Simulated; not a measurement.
Born–Oppenheimer molecular dynamics of CHBNO (5 atoms, charge 0, multiplicity 2). It goes on from the last frame of an earlier run, with new velocities.

These are results of UKS PBE-D4/STO-3G, not measurements.

- ensemble: NVT, Nosé–Hoover chain
- time step: 0.25 fs
- steps asked: 150
- set temperature: 500 K
- thermostat: time constant 50 fs, chain length 3
- seed: 501181

First frame:

```xyz
5
Properties=species:S:1:pos:R:3
N -1.029 0.819 0.495
B -0.059 0.093 0.033
C 0.897 -1.019 -0.094
O 1.888 -1.473 -0.677
H -1.647 1.668 0.389
```

Problem. What does the run give?

Solution. The run went to its last step.

* steps done: 150
* time covered: 37.5 fs
* mean temperature over the second half: 299 K
* spread of the potential energy over the second half: 7.7 meV per atom
* mean potential energy of the second half above the start: 17.7 meV per atom

The conserved energy stayed within 0.037 meV per atom of its start (net change 0.031 meV per atom), so the integration is sound. The mean temperature of the second half is 40 % below the set value. A run of 0.037 ps of so small a system gives no equilibrium averages. Limits of this set-up: minimal basis.

Problem. What happens to the structure?

Solution. The same pairs are bonded in the first frame and the last. Pairs count as bonded within 1.25 times the sum of covalent radii (0.12 Å more for H–H). This is one draw of velocities; another would differ in detail.

Problem. How do temperature and energy run in time?

Solution. 
```json
{"time (fs)": "0.0", "T (K)": "500", "potential energy less start (eV)": "0.000", "conserved less start (meV/atom)": "0.00"}
{"time (fs)": "1.2", "T (K)": "491", "potential energy less start (eV)": "0.004", "conserved less start (meV/atom)": "0.02"}
{"time (fs)": "2.5", "T (K)": "497", "potential energy less start (eV)": "0.001", "conserved less start (meV/atom)": "0.02"}
{"time (fs)": "3.8", "T (K)": "518", "potential energy less start (eV)": "-0.007", "conserved less start (meV/atom)": "-0.01"}
{"time (fs)": "5.0", "T (K)": "461", "potential energy less start (eV)": "0.015", "conserved less start (meV/atom)": "0.00"}
{"time (fs)": "6.2", "T (K)": "356", "potential energy less start (eV)": "0.056", "conserved less start (meV/atom)": "0.03"}
{"time (fs)": "7.5", "T (K)": "340", "potential energy less start (eV)": "0.062", "conserved less start (meV/atom)": "0.01"}
{"time (fs)": "8.8", "T (K)": "348", "potential energy less start (eV)": "0.059", "conserved less start (meV/atom)": "0.00"}
{"time (fs)": "10.0", "T (K)": "300", "potential energy less start (eV)": "0.078", "conserved less start (meV/atom)": "0.02"}
{"time (fs)": "11.2", "T (K)": "266", "potential energy less start (eV)": "0.092", "conserved less start (meV/atom)": "0.02"}
{"time (fs)": "12.5", "T (K)": "261", "potential energy less start (eV)": "0.093", "conserved less start (meV/atom)": "0.00"}
{"time (fs)": "13.8", "T (K)": "209", "potential energy less start (eV)": "0.114", "conserved less start (meV/atom)": "0.00"}
{"time (fs)": "15.0", "T (K)": "130", "potential energy less start (eV)": "0.145", "conserved less start (meV/atom)": "0.03"}
{"time (fs)": "16.2", "T (K)": "137", "potential energy less start (eV)": "0.142", "conserved less start (meV/atom)": "0.02"}
{"time (fs)": "17.5", "T (K)": "174", "potential energy less start (eV)": "0.128", "conserved less start (meV/atom)": "0.00"}
{"time (fs)": "18.8", "T (K)": "154", "potential energy less start (eV)": "0.137", "conserved less start (meV/atom)": "0.01"}
{"time (fs)": "20.0", "T (K)": "141", "potential energy less start (eV)": "0.142", "conserved less start (meV/atom)": "0.02"}
{"time (fs)": "21.2", "T (K)": "175", "potential energy less start (eV)": "0.129", "conserved less start (meV/atom)": "0.00"}
{"time (fs)": "22.5", "T (K)": "178", "potential energy less start (eV)": "0.129", "conserved less start (meV/atom)": "0.00"}
{"time (fs)": "23.8", "T (K)": "146", "potential energy less start (eV)": "0.142", "conserved less start (meV/atom)": "0.03"}
{"time (fs)": "25.0", "T (K)": "205", "potential energy less start (eV)": "0.120", "conserved less start (meV/atom)": "0.02"}
{"time (fs)": "26.2", "T (K)": "291", "potential energy less start (eV)": "0.087", "conserved less start (meV/atom)": "-0.01"}
{"time (fs)": "27.5", "T (K)": "295", "potential energy less start (eV)": "0.087", "conserved less start (meV/atom)": "0.01"}
{"time (fs)": "28.8", "T (K)": "295", "potential energy less start (eV)": "0.089", "conserved less start (meV/atom)": "0.03"}
{"time (fs)": "30.0", "T (K)": "345", "potential energy less start (eV)": "0.071", "conserved less start (meV/atom)": "0.01"}
{"time (fs)": "31.2", "T (K)": "371", "potential energy less start (eV)": "0.063", "conserved less start (meV/atom)": "0.00"}
{"time (fs)": "32.5", "T (K)": "362", "potential energy less start (eV)": "0.069", "conserved less start (meV/atom)": "0.03"}
{"time (fs)": "33.8", "T (K)": "424", "potential energy less start (eV)": "0.047", "conserved less start (meV/atom)": "0.02"}
{"time (fs)": "35.0", "T (K)": "499", "potential energy less start (eV)": "0.021", "conserved less start (meV/atom)": "-0.01"}
{"time (fs)": "36.2", "T (K)": "472", "potential energy less start (eV)": "0.035", "conserved less start (meV/atom)": "0.01"}
{"time (fs)": "37.5", "T (K)": "426", "potential energy less start (eV)": "0.056", "conserved less start (meV/atom)": "0.03"}
```

Run time: 2.3 min on 1 thread of Arm Neoverse V1, on a shared host, peak memory 0.087 GiB.
